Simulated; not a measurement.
Values are calculated unless marked as measured or tabulated.
Isoelectronic series with 50 electrons, each ion in its NIST ground configuration. Level of theory: Dirac Kohn-Sham, LDA (Slater exchange, Perdew-Wang correlation), spin-unpolarised, spherical densities, point nucleus; open shells are shared between the two j in proportion to 2j + 1 (a radial shooting solver on a logarithmic mesh with Libxc functionals). Total energies (hartree) and orbital eigenvalues (eV) (* marks an orbital that is empty in some or all of the ions):

ion,configuration,E (hartree),5p3/2*,5p1/2*,5s1/2*,4d5/2
Sn,[Kr] 4d10 5s2 5p2,-6173.66314,-3.7239,-4.1888,-10.8024,-25.4646
Ce8+,[Kr] 4d10 5s2 5p2,-8842.9642,-114.7904,-118.9927,-137.3667,-219.2333
Dy16+,[Kr] 4d10 4f4,-12075.1685,-291.7601,-303.1249,-332.0120,-494.0980
W24+,[Kr] 4d10 4f4,-15908.5603,-554.3642,-580.0851,-621.1762,-910.2216
Pb32+,[Kr] 4d10 4f4,-20388.3264,-892.0836,-942.3801,-996.5326,-1439.152
Th40+,[Kr] 4d10 4f4,-25582.2973,-1305.047,-1395.156,-1463.548,-2079.621
Cf48+,[Kr] 4d10 4f4,-31588.4028,-1794.186,-1946.714,-2030.960,-2831.405

Timing: 7 timed runs behind this needed 0.12 to 0.15 s of wall time each (median 0.14 s), on one thread (processor not recorded).
